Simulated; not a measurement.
Results of a calculation; reference values are marked as such.
Fr LXXV, 13 electrons, occupied as [Ne] 3s2 3p1.

Code: a radial shooting solver on a logarithmic mesh with Libxc functionals. Model: scalar-relativistic Kohn-Sham, PBE, spin-polarised, spherical densities, finite nucleus; open shells are filled with parallel spins first (spin-orbit coupling, left out, can overturn this in heavy ions); Fermi nuclear charge, rms radius 5.6951 fm.

Energy parts (Ry):
| part | energy |
|---|---|
| total | -34058.2880 |
| kinetic | 40932.0632 |
| electron-nucleus | -77130.2859 |
| Hartree | 2510.6044 |
| exchange-correlation | -370.6698 |

Orbitals (lengths in bohr, moments of r in powers of bohr; <r^-3> diverges for s and p1/2; r(90%) holds 90 % of the orbital's charge):
| orbital | occ. | eigenvalue (Ry) | <r^4> | <r^-3> | <r^2> | r(90%) |
|---|---|---|---|---|---|---|
| 1s up | 1 | -7956.560 | 2.616e-07 | - | 0.0003053 | 0.0272 |
| 1s down | 1 | -7956.199 | 2.616e-07 | - | 0.0003052 | 0.0272 |
| 2s up | 1 | -1848.817 | 0.00003478 | - | 0.004488 | 0.0956 |
| 2s down | 1 | -1848.531 | 0.00003475 | - | 0.004486 | 0.0956 |
| 2p up | 3 | -1641.523 | 0.00002944 | 38650 | 0.003872 | 0.0918 |
| 2p down | 3 | -1641.135 | 0.00002941 | 38640 | 0.003871 | 0.0917 |
| 3s up | 1 | -753.0391 | 0.0009361 | - | 0.02526 | 0.217 |
| 3s down | 1 | -751.6285 | 0.0009377 | - | 0.02528 | 0.217 |
| 3p up | 1 | -692.8518 | 0.0009841 | 11130 | 0.02549 | 0.220 |
| 3p down | 0 | -691.4619 | 0.0009862 | 11130 | 0.02551 | 0.220 |

The highest occupied level is 3p up at -9426.7 eV. The density falls to 0.001 e/bohr^3 at r = 0.45 bohr. Summed over all electrons, <r^2> = 0.1088 bohr^2, which gives a Langevin (diamagnetic) susceptibility term of -0.0862 x 10^-6 cm^3/mol. Spin moment in Bohr magnetons: 1. The spin density at the nucleus is -113.6 e/bohr^3 (1s -132.9, 2s 2.8, 3s 16.5). For comparison, the ionisation energy in NIST's Atomic Spectra Database is 10070 eV (theoretical). In exact Kohn-Sham theory the highest level is minus the ionisation energy, but local and semilocal functionals leave it too shallow, through self-interaction and a potential that decays too fast; potentials with the right tail come closer. The electron density at the nucleus is 4.457e+06 e/bohr^3 (large components only).

The run behind this took 0.14 s (wall time) on one thread (processor not recorded).
